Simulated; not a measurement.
The gradient vanishes at this geometry of H2S2Si2 (point group Cs).

```xyz
6

Si    -1.2414     2.2199    -0.8759
S     -1.4454    -1.1049     0.8070
S      1.8120     0.6149     0.5463
Si    -0.2626     0.5070     0.0660
H     -1.0915    -1.9950    -0.1388
H      2.2288    -0.2419    -0.4046
```
Charge 0, spin multiplicity 1.

Problem. Is this stationary point a minimum or a saddle point for PBE0/def2-TZVP, restricted as run? Give the evidence from the Hessian.

Solution. First-order saddle, 69i cm⁻¹. Harmonic wavenumbers (cm⁻¹): 69i, 110, 113, 144, 224, 369, 559, 620, 701, 728, 2680, 2680. The lowest imaginary mode moves mainly H6, H5, Si1. Stepping along it and relaxing lowers the energy by 10.8 kcal/mol: it rearranges (formed Si1–S2), and the point group is then C1 (minimum). Another start of this set ends 70.1 kcal/mol lower than the final point (bonds 2 H–Si, 4 S–Si; C2v).
